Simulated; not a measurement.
Results at the PBE0-D4/def2-TZVP geometry: zero-point energy (PBE0-D4/def2-TZVP) 223.0 kJ/mol; HOMO–LUMO gap (PBE0/def2-TZVPP) 7.67 eV; HOMO–LUMO gap (ωB97M-V/def2-TZVPP) 11.55 eV.

Each molecule was computed in one conformer, which needn't be the lowest.

(1) Which molecule gave them?
A. `NPNCF`
B. `FCC=C=S`
C. `BN[CH]1[CH2][AlH]1`
D. `[GeH3][CH]1BOB1`

Answers

(1) A. The others give `BN[CH]1[CH2][AlH]1`: 231.9, 4.88, 8.79; `FCC=C=S`: 137.2, 4.41, 8.62; `[GeH3][CH]1BOB1`: 184.5, 7.27, 11.40.

Wall-clock times of runs on species here: PBE0-D4/def2-TZVP vibrational analysis (4 runs), 57 s to 2.4 min each. They ran on 2 to 4 threads of various AMD EPYC and Intel Xeon processors (where recorded). Some shared hosts; development build.
